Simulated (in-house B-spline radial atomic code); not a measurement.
Response and correlation of Pu XLIX (Pu48+)

Closed shell [Kr] 4d10. Computed with an all-electron radial atomic-structure program (B-spline basis): Dirac-Hartree-Fock, relativistic RPA (time-dependent Dirac-Hartree-Fock) for the response and second-order many-body perturbation theory for correlation, no-pair Dirac-Coulomb Hamiltonian, finite nucleus.

Command:
```bash
python run_mb.py task.json out
```
Settings (nuclear radius in fm, box in bohr, cutoff in hartree):
```
basis_form          2
Z                   94
core_configuration  [Kr] 4d10
rms_radius          5.8948
mass_number         244
speed_of_light      137.036
box_radius          2.0
lmax                7
intervals           55
virtual_cutoff      220900.0
```

Time taken, with all properties: 11 s on 1 thread of Intel(R) Xeon(R) Platinum 8259CL CPU @ 2.50GHz, on a shared host.

```json
{"multipole (bohr³, bohr⁵, bohr⁷)": "dipole", "uncoupled": "0.024137", "coupled RPA": "0.020815"}
{"multipole (bohr³, bohr⁵, bohr⁷)": "quadrupole", "uncoupled": "0.001641", "coupled RPA": "?"}
{"multipole (bohr³, bohr⁵, bohr⁷)": "octupole", "uncoupled": "0.00029075", "coupled RPA": "0.00030818"}
```

Question: What is the coupled quadrupole polarisability?

Answer: 0.001674 atomic units, +2 % against the uncoupled value.

Question: Which subshells carry the dipole polarisability?

Answer: 4d5/2 59.0 %, 4d3/2 34.5 %, 4p3/2 3.9 %.

Question: What does the dipole shielding factor come to?

Answer: The dipole shielding factor is 0.490, against the exact N/Z = 46/94 = 0.489 of the non-relativistic theorem.

Dipole polarisability at imaginary frequency:

```json
{"u (Eh)": "0", "α(iu) (bohr³)": "0.02082"}
{"u (Eh)": "17.2", "α(iu) (bohr³)": "0.01098"}
{"u (Eh)": "51.4", "α(iu) (bohr³)": "0.003852"}
{"u (Eh)": "103", "α(iu) (bohr³)": "0.001665"}
{"u (Eh)": "172", "α(iu) (bohr³)": "0.0008127"}
{"u (Eh)": "343", "α(iu) (bohr³)": "0.0002695"}
{"u (Eh)": "686", "α(iu) (bohr³)": "7.851e-05"}
{"u (Eh)": "1720", "α(iu) (bohr³)": "1.382e-05"}
```

Question: What dispersion coefficients follow for two such ions (the dispersion part alone)?

Answer: C6 = (3/π)∫α(iu)²du = 0.006489 hartree·bohr⁶ and C8 = 0.003674 hartree·bohr⁸.

Second-order correlation energy by the highest angular momentum of the excited pair (hartree): s -0.03823, p -0.2699, d -0.6262, f -1.401, g -0.4295, h -0.1904, i -0.08661, k -0.04427.

Question: What is the second-order correlation energy at the partial-wave limit?

Answer: The listed waves sum to -3.0858 hartree; extrapolating the increments as (l + 1/2)⁻⁴ gives -3.1763 hartree, -1.88 eV per electron.
